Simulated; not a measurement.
Cu(acnac)(C2H2) (C7H10CuNO). Total charge 0; triplet. Geometry PBE-D4/def2-SVP, that of the neutral singlet; atoms count from 1.

```xyz
20

Cu   -0.0028   -1.8445   -0.0676
O     1.1143   -0.5959   -1.0484
C     1.0188    0.6762   -0.8976
C     1.9818    1.5066   -1.7304
C     0.1252    1.3525   -0.0407
C    -0.8404    0.7551    0.8133
C    -1.7304    1.6868    1.6117
N    -1.0184   -0.5563    0.9231
H     1.4465    2.2857   -2.3104
H     2.7120    2.0294   -1.0780
H     2.5334    0.8464   -2.4243
H     0.1777    2.4508   -0.0352
H    -1.1481    2.5220    2.0483
H    -2.2485    1.1536    2.4335
H    -2.5029    2.1382    0.9541
H    -1.7604   -0.7995    1.5868
C     0.4978   -3.6608   -0.5970
C    -0.4380   -3.7230    0.2560
H     1.2522   -4.0143   -1.3011
H    -1.1697   -4.2091    0.9038
```

At PBE0-D4/def2-TZVP a singlet of charge 0 lies 3.02 eV below the triplet at the same geometry.

(1) Estimate the Mulliken populations from the PBE0/def2-TZVP orbitals of the program.

(2) Where does the spin sit?

(3) And the Mayer bond orders between heavy atoms (over 0.3)?

Results:

(1) 
```json
{"atom": "Cu1", "charge (e)": "0.17", "spin (α − β)": "0.02", "d electrons": "9.60"}
{"atom": "O2", "charge (e)": "-0.41", "spin (α − β)": "0.30", "d electrons": "–"}
{"atom": "C3", "charge (e)": "0.25", "spin (α − β)": "0.39", "d electrons": "–"}
{"atom": "C4", "charge (e)": "-0.40", "spin (α − β)": "-0.04", "d electrons": "–"}
{"atom": "C5", "charge (e)": "-0.16", "spin (α − β)": "0.57", "d electrons": "–"}
{"atom": "C6", "charge (e)": "0.10", "spin (α − β)": "0.27", "d electrons": "–"}
{"atom": "C7", "charge (e)": "-0.39", "spin (α − β)": "-0.03", "d electrons": "–"}
{"atom": "N8", "charge (e)": "-0.27", "spin (α − β)": "0.51", "d electrons": "–"}
{"atom": "H9", "charge (e)": "0.12", "spin (α − β)": "0.02", "d electrons": "–"}
{"atom": "H10", "charge (e)": "0.12", "spin (α − β)": "0.02", "d electrons": "–"}
{"atom": "H11", "charge (e)": "0.14", "spin (α − β)": "0.00", "d electrons": "–"}
{"atom": "H12", "charge (e)": "0.14", "spin (α − β)": "-0.03", "d electrons": "–"}
{"atom": "H13", "charge (e)": "0.13", "spin (α − β)": "0.01", "d electrons": "–"}
{"atom": "H14", "charge (e)": "0.11", "spin (α − β)": "0.00", "d electrons": "–"}
{"atom": "H15", "charge (e)": "0.13", "spin (α − β)": "0.02", "d electrons": "–"}
{"atom": "H16", "charge (e)": "0.21", "spin (α − β)": "-0.02", "d electrons": "–"}
{"atom": "C17", "charge (e)": "-0.17", "spin (α − β)": "-0.01", "d electrons": "–"}
{"atom": "C18", "charge (e)": "-0.18", "spin (α − β)": "0.00", "d electrons": "–"}
{"atom": "H19", "charge (e)": "0.19", "spin (α − β)": "0.00", "d electrons": "–"}
{"atom": "H20", "charge (e)": "0.19", "spin (α − β)": "0.00", "d electrons": "–"}
```
Mulliken values depend strongly on the basis.

(2) Summed by element: Cu 0.02, O 0.30, C 1.15, N 0.51, H 0.02, of 2 unpaired in all. Largest on single atoms: C5 0.57, N8 0.51, C3 0.39.

(3) Cu1–O2 0.54 (1.94 Å); Cu1–N8 0.65 (1.92 Å); Cu1–C17 0.58 (1.96 Å); Cu1–C18 0.63 (1.96 Å); O2–C3 1.39 (1.28 Å); C3–C4 0.99 (1.52 Å); C3–C5 1.19 (1.41 Å); C5–C6 1.27 (1.42 Å); C6–C7 0.96 (1.52 Å); C6–N8 1.41 (1.33 Å); C17–C18 2.34 (1.27 Å).
